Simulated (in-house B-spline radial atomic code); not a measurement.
KLI/ALDAx excitations of the tennessine ion Ts⁵⁺

Method: KLI/ALDAx. Computed with an all-electron radial atomic-structure program (B-spline basis): linear response of the closed shell [Rn] 5f14 6d10 7s2 with the adiabatic LDA exchange kernel on the exchange-only KLI potential; scalar-relativistic (spin-free one-electron X2C), finite nucleus, no spin-orbit coupling, no double excitations, S, P, D and F terms only; shells from n = 5 respond. Only terms of natural parity with L up to 3 were computed.

The configuration is carried over from the isoelectronic series.

Spin-orbit coupling is strong here, so these LS terms don't match observed levels.

Command:
```bash
python run_td.py task.json out
```
Settings (radii: box in bohr, nucleus in fm):
```
Z                        117
electrons                112
configuration            [Rn] 5f14 6d10 7s2
hamiltonian              x2c
method                   kli
box_radius               16.35
rms_radius               6.1289
intervals                101
```

Run time, properties included: 4.3 s on 1 thread of Intel(R) Xeon(R) Platinum 8488C (Sapphire Rapids) (shared host).

The lowest states, in the order of their Tamm-Dancoff energies; the method's threshold (minus the highest occupied level) is 76.26 eV. Labels give the largest channel, * marks a mixed state, and oscillator strengths are full-response dipole values. Semilocal kernels can invert the small singlet-triplet splittings of Rydberg terms. Energies in eV:

```json
{"state": "7s → 7p 3P", "full response": "?", "Tamm-Dancoff": "?", "oscillator strength": "-"}
{"state": "7s → 7p 1P", "full response": "24.280", "Tamm-Dancoff": "24.545", "oscillator strength": "1.33"}
{"state": "6d → 7p 3P", "full response": "30.99", "Tamm-Dancoff": "31.02", "oscillator strength": "-"}
{"state": "6d → 7p 3F", "full response": "31.16", "Tamm-Dancoff": "31.18", "oscillator strength": "-"}
{"state": "6d → 7p 1F", "full response": "31.88", "Tamm-Dancoff": "31.88", "oscillator strength": "-"}
{"state": "6d → 7p 1P", "full response": "33.16", "Tamm-Dancoff": "33.36", "oscillator strength": "1.64"}
{"state": "7s → 6f 3F", "full response": "38.94", "Tamm-Dancoff": "38.97", "oscillator strength": "-"}
{"state": "7s → 8s 3S", "full response": "39.10", "Tamm-Dancoff": "39.11", "oscillator strength": "-"}
{"state": "7s → 8s 1S", "full response": "39.88", "Tamm-Dancoff": "39.91", "oscillator strength": "-"}
{"state": "7s → 7d 3D", "full response": "40.12", "Tamm-Dancoff": "40.13", "oscillator strength": "-"}
{"state": "7s → 6f 1F", "full response": "40.23", "Tamm-Dancoff": "40.25", "oscillator strength": "-"}
{"state": "7s → 7d 1D", "full response": "40.67", "Tamm-Dancoff": "40.68", "oscillator strength": "-"}
{"state": "7s → 8p 3P*", "full response": "?", "Tamm-Dancoff": "?", "oscillator strength": "-"}
{"state": "7s → 8p 1P", "full response": "47.35", "Tamm-Dancoff": "47.35", "oscillator strength": "0.0926"}
{"state": "6d → 6f 3P*", "full response": "47.68", "Tamm-Dancoff": "47.70", "oscillator strength": "-"}
{"state": "6d → 6f 3F", "full response": "48.24", "Tamm-Dancoff": "48.25", "oscillator strength": "-"}
```

Task: Where does 7s → 7p 3P lie?

Result: At 21.678 eV in full response, 21.736 eV in Tamm-Dancoff.

Task: Where does 7s → 8p 3P lie?

Result: At 46.98 eV in full response, 47.00 eV in Tamm-Dancoff.

Task: How large is the singlet-triplet splitting of 7s → 7p (P terms) in Tamm-Dancoff?

Result: 2.81 eV, from the unrounded values.

Task: What polarisabilities and dispersion coefficient does the method give?

Result: Dipole 5.758 bohr³, quadrupole 11.03 bohr⁵, C6 40.96 hartree·bohr⁶ for two such species.
